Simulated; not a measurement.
Reaction (formal exchange of groups at the Si–Al bond): `C[O][Al]([OH])[SiH3]` + `NC(O)=S` → `NC([SiH3])=S` + `C[O][Al]([OH])[OH]`

Calculated with an electronic-structure code (gas phase, PBE0-D4/def2-TZVP geometries, no zero-point term in ΔE). CBS: MP2 limit from def2 TZ/QZ plus the TZ coupled-cluster correction, frozen cores. Each species was taken in one conformer, which may not be the lowest.

```
               species  CCSD(T)/def2-TZVPP energy (Eh)
`C[O][Al]([OH])[SiH3]`                      -723.65923
             `NC(O)=S`                      -567.38819
        `NC([SiH3])=S`                      -782.48702
  `C[O][Al]([OH])[OH]`                      -508.60835
```

Problem. Work out ΔE.

Solution. ΔE = (-782.48702) + (-508.60835) − (-723.65923) − (-567.38819) = -0.04795 Eh = -1.30 eV. CCSD(T)/CBS gives -1.36 eV.

Problem. What do rigid-rotor, harmonic-oscillator terms from PBE0-D4/def2-TZVP frequencies (298.15 K, 1 bar) make of the CCSD(T)/CBS value? (An estimate is asked.)

Solution. Computed: ΔZPE = -0.02 eV, ΔH = -1.39 eV, ΔS = -10 J/(mol·K), ΔG = -1.36 eV. Modes under 50 cm⁻¹ make the entropy rough.

Largest T1 diagnostic among the species: 0.018.

At CCSD(T), def2-SVP lies +0.30 eV from the extrapolated value and def2-TZVPP +0.05 eV. In def2-TZVPP, CCSD(T) changes the Hartree–Fock value by −0.08 eV (the triples alone add −0.01 eV) and MP2 changes it by −0.22 eV.

Wall times of runs on species here (7 to 12 atoms): PBE0-D4/def2-TZVPP single point (4 runs), 2.6 to 4.2 s each; CCSD(T)/def2-SVP single point (4 runs), 2 to 3.9 s each; PBE0-D4/def2-TZVP vibrational analysis (4 runs), 78 s to 2.5 min each; CCSD(T)/def2-TZVPP single point (4 runs), 47 s to 3.7 min each. They ran on 2 to 4 threads of Arm Neoverse V1 (where recorded). Some hosts were shared with other jobs. The program was a development build.
